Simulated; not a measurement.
Ideal-gas functions of `C[O][SnH]([Cl])[Cl]` at 800 K and 1 bar, from a frequency run at PBE0-D4/def2-TZVP.

Molar mass 221.66 g/mol, point group Cs (symmetry number 1), electronic degeneracy 1, moments of inertia 286.588, 323.483, 450.329 u Å². Harmonic wavenumbers (cm⁻¹, unscaled): 51, 100, 104, 115, 181, 252, 376, 382, 540, 552, 585, 1103, 1178, 1192, 1475, 1493, 1497, 2015, 3014, 3079, 3112.

Use S(trans) = R[1.5 ln M + 2.5 ln T − 1.1517]; rotational temperatures θ = 24.2544 K / I; S(rot) = R[ln(√π/σ · √(T³/θAθBθC)) + 1.5]; for each mode x = 1.438777 ν̃/T, S = R[x/(eˣ − 1) − ln(1 − e⁻ˣ)] and H = RT x/(eˣ − 1); 1 cm⁻¹ = 0.0119627 kJ/mol; R = 8.31446 J/(mol·K).

By hand: the entropy, in J/(mol·K).

Translation 196.7. Rotation: θ = 0.0846, 0.075, 0.0539 K, giving 133.8. Vibration, mode by mode: 28.18, 22.59, 22.27, 21.43, 17.68, 14.97, 11.72, 11.60, 8.88, 8.71, 8.27, 3.86, 3.47, 3.40, 2.28, 2.22, 2.21, 1.05, 0.24, 0.21, 0.20, in all 195.4. Electronic 0.0. Sum 525.9 J/(mol·K).

By hand: H − E and G − E in kJ/mol, counted from the electronic energy.

Zero-point energy ½ × 22396 × 0.0119627 = 134.0; thermal vibration 67.2; translation, rotation and pV give 4 RT = 26.6. H − E = 227.8 kJ/mol, and G − E = 227.8 − 800 × 525.9/1000 = -192.9 kJ/mol.

Vibration gives 37 % of the entropy, 94.5 J/(mol·K) of it from the modes under 150 cm⁻¹: soft modes count most, and the harmonic formula is weakest for them. The sum counts one conformer and one mirror image; others add a mixing term.

Wall times of runs on this molecule (9 atoms): PBE0-D4/def2-TZVP relaxation, 42 s; PBE0-D4/def2-TZVP vibrational analysis, 3.1 min. They ran on 4 threads of Arm Neoverse V1. The hosts were shared with other jobs. The program was a development build.
